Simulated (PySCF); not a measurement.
## Computed structure and properties of Ra(NO3)2

System: Ra(NO3)2 (singlet); start: template (D2d). Method: PySCF 2.14.0, RKS PBE0, Ra CRENBL with ECP78, O def2-SVP, N def2-SVP; non-relativistic Hamiltonian with scalar-relativistic core potentials where named; density fitting; no spin-orbit coupling.

Input of the relaxation:

```python
mol = gto.M(atom='''
Ra    -0.00000     0.00000    -0.00000
O      0.76370     0.76370     2.61580
O     -0.76370    -0.76370     2.61580
N     -0.00000     0.00000     3.29580
O     -0.00000     0.00000     4.51580
O      0.76370    -0.76370    -2.61580
O     -0.76370     0.76370    -2.61580
N      0.00000    -0.00000    -3.29580
O      0.00000    -0.00000    -4.51580''',
    basis={'Ra': 'CRENBL', 'O': 'def2-SVP', 'N': 'def2-SVP'},
    ecp={'Ra': 'CRENBL'},
    charge=0, spin=0)
mf = dft.RKS(mol, xc='PBE0')
mf.grids.atom_grid = (50, 194)
mf = mf.density_fit()  # fitting sets: Ra AutoAux, O def2-universal-JKFIT, N def2-universal-JKFIT
mf.conv_tol = 1e-08; mf.max_cycle = 55
mf.kernel(dm0)  # dm0: converged density of the start geometry
# quasi-Newton relaxation in Cartesian coordinates to a largest gradient under 0.00045 Eh/bohr, steps kept in the point group
```

Run from Python with OMP_NUM_THREADS=4; the lines above give its settings. Where DIIS fails, smearing, a level shift and second-order steps follow.
It took 21 s on 4 threads of Arm Neoverse V2, with other jobs on the host, from the converged density of the start.

Course of the relaxation:

| step | energy above end (eV) | largest force component within the symmetry (eV/Å) |
| --- | --- | --- |
| 0 | 0.2381 | 1.823 |
| 1 | 0.1391 | 0.948 |
| 2 | 0.0688 | 0.378 |
| 3 | 0.0002 | 0.048 |
| 4 | 0.0000 | 0.001 |

Relaxed geometry (D2d):

```xyz
9

Ra    0.0000    0.0000    0.0000
O     0.7631    0.7631    2.4674
O    -0.7631   -0.7631    2.4674
N     0.0000    0.0000    3.1366
O     0.0000    0.0000    4.3329
O     0.7631   -0.7631   -2.4674
O    -0.7631    0.7631   -2.4674
N     0.0000    0.0000   -3.1366
O     0.0000    0.0000   -4.3329
```

```tsv
contact	Å
Ra1–O2 (NO3)	2.693
Ra1–O6 (NO3)	2.693
```

On the finer grid (75, 302):

```
HOMO                                                          : -7.82 eV
LUMO                                                          : -1.99 eV
Dipole about the centre of mass                               : 0.00 D
Set of Mulliken populations of Ra1 outside the core potential : s 2.10, p 6.15, d 0.43
D3(BJ) dispersion energy (not in the energies)                : -0.162 eV
```

| atom | Mulliken (e) | Löwdin (e) | spin (e) |
| --- | --- | --- | --- |
| Ra1 | 1.32 | 1.04 | 0.00 |
| O2 | -0.43 | -0.33 | 0.00 |
| O3 | -0.43 | -0.33 | 0.00 |
| N4 | 0.43 | 0.32 | 0.00 |
| O5 | -0.22 | -0.18 | 0.00 |
| O6 | -0.43 | -0.33 | 0.00 |
| O7 | -0.43 | -0.33 | 0.00 |
| N8 | 0.43 | 0.32 | 0.00 |
| O9 | -0.22 | -0.18 | 0.00 |

On the grid (50, 194), as all that follows. Harmonic modes: a minimum within the noise of the softest modes; lowest 4 cm⁻¹ (negative: unstable), highest 1743 cm⁻¹, zero-point energy 0.891 eV.

Taking off one NO3 (charge -1, singlet; the rest: singlet) in vacuum, both parts rigid, costs 6.97 eV; the small basis without counterpoise inflates it. Most of it is the attraction of opposite charges; other ways to part are cheaper, and one spin state was tried for the rest.

Rigid scan of NO3 along the line from its metal:

| distance to the donors' midpoint (Å) | energy (eV) |
| --- | --- |
| 2.17 | 0.553 |
| 2.27 | 0.216 |
| 2.37 | 0.047 |
| 2.47 | 0.000 |
| 2.57 | 0.039 |
| 2.67 | 0.139 |
| 2.87 | 0.441 |
| 3.17 | 0.992 |
| 3.57 | 1.714 |
| 4.07 | 2.467 |

One start shape was tried, so this needn't be the lowest isomer.
